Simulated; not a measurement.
Sg8+, configuration [Rn] 5f12.

Calculated with a radial shooting solver on a logarithmic mesh with Libxc functionals: Dirac Kohn-Sham, relativistic LDA (MacDonald-Vosko exchange, VWN5 correlation), spin-unpolarised, spherical densities, finite nucleus; open shells fill j = l - 1/2 first; Fermi nuclear charge, rms radius 5.97 fm (estimated from 0.836 A^(1/3) + 0.57 fm).

Energy parts (hartree):
total: -40592.4609
kinetic: 54423.3339
electron-nucleus: -108872.2715
Hartree: 14342.0932
exchange-correlation: -485.6165

Orbitals (lengths in bohr, moments of r in powers of bohr; <r^-3> diverges for s and p1/2; r(90%) holds 90 % of the orbital's charge):
orbital  occ.  eigenvalue (hartree)  <r^-3>  r(90%)       <r^4>      <r^2>
1s1/2       2             -6019.554       -  0.0207   9.017e-08  0.0001725
2s1/2       2             -1195.260       -  0.0721  0.00001125   0.002474
2p1/2       2             -1161.072       -  0.0614   6.067e-06   0.001634
2p3/2       4             -873.6228   59150  0.0778  0.00001528   0.002782
3s1/2       2             -318.4817       -   0.175   0.0004003    0.01616
3p1/2       2             -302.2551       -   0.167   0.0003278    0.01424
3p3/2       4             -233.5190   15660   0.198   0.0006389    0.02019
3d3/2       4             -208.2646    2835   0.175   0.0003883    0.01485
3d5/2       6             -195.6314    1983   0.183   0.0004636    0.01639
4s1/2       2             -90.99190       -   0.364    0.007616    0.07297
4p1/2       2             -83.23980       -   0.363    0.007439    0.07128
4p3/2       4             -64.06512    4464   0.419     0.01332    0.09596
4d3/2       4             -51.94916   782.7   0.417     0.01287    0.09194
4d5/2       6             -48.65612   529.1   0.433     0.01491    0.09918
4f5/2       6             -32.61736   141.5   0.418     0.01285    0.08680
4f7/2       8             -31.66731   129.5   0.426     0.01376    0.09004
5s1/2       2             -25.33752       -   0.715      0.1155     0.2881
5p1/2       2             -21.98730       -   0.736      0.1290     0.3021
5p3/2       4             -16.69743    1225   0.852      0.2320     0.4052
5d3/2       4             -11.79777   190.2   0.929      0.3237     0.4688
5d5/2       6             -11.01574   125.9   0.966      0.3793     0.5072
6s1/2       2              -7.31133       -    1.47       2.084      1.226
6p1/2       2              -6.15918       -    1.59       2.777      1.406
5f5/2       6              -5.34626   23.07    1.23      0.9723     0.7622
5f7/2       6              -5.19692   20.75    1.25       1.060     0.7956
6p3/2       4              -5.06367   249.4    1.84       5.056      1.906

The highest occupied level is 6p3/2 at -137.79 eV. The density falls to 0.001 e/bohr^3 at r = 2.64 bohr. For comparison, the ionisation energy in NIST's Atomic Spectra Database is 152 eV (theoretical). In exact Kohn-Sham theory the highest level is minus the ionisation energy, but local and semilocal functionals leave it too shallow, through self-interaction and a potential that decays too fast; potentials with the right tail come closer. The electron density at the nucleus is 2.009e+07 e/bohr^3.

Beside tabulated values, note that spin-unpolarised runs miss the spin-polarisation part of the exchange energy of open shells.

The calculation behind this took 0.2 s of wall time on one thread (processor not recorded).
